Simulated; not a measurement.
Results of a calculation; reference values are marked as such.
Kinetic energies: the exact non-interacting value of the Kohn-Sham orbitals and orbital-free approximations, as 100 (|E| - |E exact|)/|E exact|, negative where the magnitude is too small. Species: Ar [Ar]; Ac2+ [Rn] 7s1; Bi4+ [Xe] 4f14 5d10 6s1. Level of theory: non-relativistic Kohn-Sham, exchange-only B88, spin-polarised, spherical densities, point nucleus (a radial shooting solver on a logarithmic mesh with Libxc functionals). Every spin shell is full or empty, so the densities are truly spherical. Functionals are evaluated on that one density, not self-consistently.

| functional | Ar | Ac2+ | Bi4+ |
|---|---|---|---|
| exact (hartree) | 526.800 | 23721.7 | 20092.6 |
| Thomas-Fermi | -7.06 | -4.45 | -4.55 |
| von Weizsacker | -41.58 | -65.85 | -65.03 |
| TF + vW/5 | +4.63 | +2.38 | +2.44 |
| LC94 | +0.15 | +0.04 | +0.03 |
| APBEK | +0.28 | +0.06 | +0.05 |
| LKT | +29.09 | +15.30 | +15.70 |
| PG1 | +23.45 | +11.91 | +12.24 |
| DePristo-Kress | +0.08 | -0.19 | -0.19 |
| Ernzerhof | 0.00 | -0.45 | -0.46 |

Timing: 3 timed runs behind this needed 0.13 to 0.29 s of wall time each, on one thread (processor not recorded).
